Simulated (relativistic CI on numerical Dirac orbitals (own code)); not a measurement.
**Level scheme of Es⁷⁹⁺**

These numbers are calculated, not measured: Dirac-Coulomb-Breit CI, separate exchange-only KLI orbitals for each configuration, model QED, unscaled Slater integrals (own radial code, finite nucleus).

CI space (outside the closed core [Ne]): 3s2 3p6 3d2, 3s2 3p5 3d3, 3s 3p6 3d3, 3s2 3p6 3d 4s, 3s2 3p6 3d 4p, 3s2 3p6 3d 4d, 3s2 3p5 3d2 4s, 3s2 3p6 3d 4f, 3s2 3p5 3d2 4p, 3s2 3p6 4s2, 3s2 3p5 3d2 4d, 3p6 3d4, 3p5 3d5, 3p5 3d4 4s. Double excitations out of closed p, d and f shells are left out; levels of such configurations are missing from the list, as are those of other unlisted configurations, and high levels can miss mixing partners. These lack a partner that the ground configuration has and come out too high: 3s2 3p5 3d2 4p, 3s2 3p5 3d2 4d.

The lowest level is 3s2 3p6 3d2 3F_2, with 70 % of that term; Hund's rules for 3s2 3p6 3d2 give 3F with J = 2, in agreement.

```tsv
No.	Configuration	Term	J	E (10³ cm⁻¹)	%	Next component (%)	jj configuration (%)
1	3s2 3p6 3d2	3F	2	0.0	70	26 1D	3d3/2^2 (100)
2	3s2 3p6 3d2	3P	0	300.4	64	36 1S	3d3/2^2 (100)
3	3s2 3p6 3d2	3F	3	2325.6	100		3d3/2 3d5/2 (100)
4	3s2 3p6 3d2	3P	2	2449.4	50	26 1D	3d3/2 3d5/2 (100)
5	3s2 3p6 3d2	1G	4	2485.8	77	23 3F	3d3/2 3d5/2 (100)
6	3s2 3p6 3d2	3P	1	2520.0	100		3d3/2 3d5/2 (100)
7	3p5 3d3(2D)	3D°	2	3265.3	28	16 5F°	3p3/2^3 3d3/2^3 (99)
8	3p5 3d3(2D)	3P°	1	3352.5	24	23 3D°	3p3/2^3 3d3/2^3 (98)
9	3p5 3d3(2D)	3F°	3	3378.9	26	19 3G°	3p3/2^3 3d3/2^3 (100)
10	3p5 3d3(2D)	3P°	0	3380.4	52	40 5D°	3p3/2^3 3d3/2^3 (100)
11	3s2 3p6 3d2	3F	4	4743.1	77	23 1G	3d5/2^2 (100)
12	3s2 3p6 3d2	1D	2	4856.1	48	46 3P	3d5/2^2 (100)
13	3s2 3p6 3d2	1S	0	5146.0	64	36 3P	3d5/2^2 (100)
14	3p5 3d3(4F)	5F°	3	5473.6	38	23 3D°	3p3/2^3 3d3/2^2 3d5/2 (100)
15	3p5 3d3(4F)	5G°	4	5536.8	33	23 3F°	3p3/2^3 3d3/2^2 3d5/2 (100)
16	3p5 3d3(2P)	3P°	2	5560.5	22	22 5S°	3p3/2^3 3d3/2^2 3d5/2 (100)
17	3p5 3d3(2G)	3H°	6	5609.9	41	27 3I°	3p3/2^3 3d3/2^2 3d5/2 (100)
18	3p5 3d3(4F)	5D°	2	5610.4	39	24 3F°	3p3/2^3 3d3/2^2 3d5/2 (99)
19	3p5 3d3(4F)	5D°	1	5620.2	39	34 3D°	3p3/2^3 3d3/2^2 3d5/2 (100)
20	3p5 3d3(2F)	3G°	5	5623.1	34	33 3H°	3p3/2^3 3d3/2^2 3d5/2 (99)
21	3p5 3d3(4F)	3G°	3	5645.4	42	18 3F°	3p3/2^3 3d3/2^2 3d5/2 (99)
22	3p5 3d3(2G)	3F°	4	5648.5	26	25 3H°	3p3/2^3 3d3/2^2 3d5/2 (100)
23	3p5 3d3(4F)	5D°	0	5648.8	41	39 3P°	3p3/2^3 3d3/2^2 3d5/2 (99)
24	3p5 3d3(4F)	3G°	4	5720.5	37	24 3F°	3p3/2^3 3d3/2^2 3d5/2 (100)
25	3p5 3d3(4P)	3D°	2	5749.8	34	24 5D°	3p3/2^3 3d3/2^2 3d5/2 (99)
26	3p5 3d3(2P)	3S°	1	5763.8	32	25 3P°	3p3/2^3 3d3/2^2 3d5/2 (100)
27	3p5 3d3(2G)	3G°	3	5772.5	27	25 3F°	3p3/2^3 3d3/2^2 3d5/2 (99)
28	3p5 3d3(2G)	1H°	5	5806.7	33	31 3G°	3p3/2^3 3d3/2^2 3d5/2 (100)
29	3p5 3d3(2D)	3F°	4	5980.6	47	19 5D°	3p3/2^3 3d3/2^2 3d5/2 (99)
30	3p5 3d3(2D)	3P°	2	6031.2	27	23 3D°	3p3/2^3 3d3/2^2 3d5/2 (99)
31	3p5 3d3(2H)	3G°	3	6120.8	48	28 1F°	3p3/2^3 3d3/2^2 3d5/2 (99)
32	3p5 3d3(4P)	3D°	1	6121.9	46	16 1P°	3p3/2^3 3d3/2^2 3d5/2 (99)
33	3p5 3d3(4F)	3F°	2	6149.4	47	23 1D°	3p3/2^3 3d3/2^2 3d5/2 (99)
34	3p5 3d3(2D)	3D°	3	6166.6	39	18 1F°	3p3/2^3 3d3/2^2 3d5/2 (99)
35	3p5 3d3(2F)	3D°	1	6464.1	35	32 1P°	3p3/2^3 3d3/2^2 3d5/2 (99)
36	3p5 3d3(4F)	5F°	4	7815.6	34	23 5D°	3p3/2^3 3d3/2 3d5/2^2 (100)
37	3p5 3d3(4F)	5G°	5	7861.5	50	18 5F°	3p3/2^3 3d3/2 3d5/2^2 (99)
38	3p5 3d3(4F)	5G°	6	7899.2	47	22 3I°	3p3/2^3 3d3/2 3d5/2^2 (100)
39	3p5 3d3(2D)	3D°	2	7905.1	31	29 3F°	3p3/2^3 3d3/2 3d5/2^2 (100)
40	3p5 3d3(2H)	3I°	7	7968.7	100		3p3/2^3 3d3/2 3d5/2^2 (100)
41	3p5 3d3(4F)	3G°	5	7997.9	36	30 3H°	3p3/2^3 3d3/2 3d5/2^2 (100)
42	3p5 3d3(2H)	3G°	3	8004.0	24	22 1F°	3p3/2^3 3d3/2 3d5/2^2 (100)
43	3p5 3d3(2D)	3F°	4	8009.0	29	27 5D°	3p3/2^3 3d3/2 3d5/2^2 (100)
44	3p5 3d3(2D)	3P°	1	8017.2	60	20 5D°	3p3/2^3 3d3/2 3d5/2^2 (99)
45	3p5 3d3(2P)	3D°	2	8024.3	32	15 5P°	3p3/2^3 3d3/2 3d5/2^2 (99)
```

Energies count from the lowest computed level; ° marks odd parity. Percentages are summed over parent terms; the parents shown are those of the largest component, closed shells are left out there. Filled j subshells are mostly left out of the jj labels.

The mean weight of the leading LS term, summed over parents, in these 45 levels is 45 %, and that of the leading jj configuration (from the same eigenvectors) 100 %, so jj coupling describes them better and the LS labels are nominal.

At this charge energies of transitions that change n are usually good to better than 1 %, and those within a shell (Δn = 0) to a few per cent.

LS names give the leading component of a level, which can be under half, so a name can repeat, a term be missing and a line seem to break the LS rules.

The calculation behind this took 1.4 s of wall time on one thread of Intel Xeon Platinum 8375C (Ice Lake). The host was shared with other jobs.
